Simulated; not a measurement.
The numbers below are computed, except where a source is named.
Q: Spin polarisation of the 4d1 shell in Zr3+. Start: [Kr] 4d(up 0.5, down 0.5); electrons of 4d are moved from spin down to spin up, other shells keep equal spins. Level of theory: non-relativistic Kohn-Sham, r2SCAN, spin-polarised, spherical densities, point nucleus; meta-GGA in the generalised Kohn-Sham scheme (a radial shooting solver on a logarithmic mesh with Libxc functionals). Estimate the energy gained and the exchange splitting at a moment of 1 Bohr magnetons.

A: At moment 1 the spin-polarisation energy is -0.349 eV and the 4d exchange splitting 1.491 eV, that is 1.491 eV per Bohr magneton; E = -I m^2/4 would give I = 1.396 eV.

Run times: two timed runs behind this took 0.13 s of wall time each, on one thread (processor not recorded).
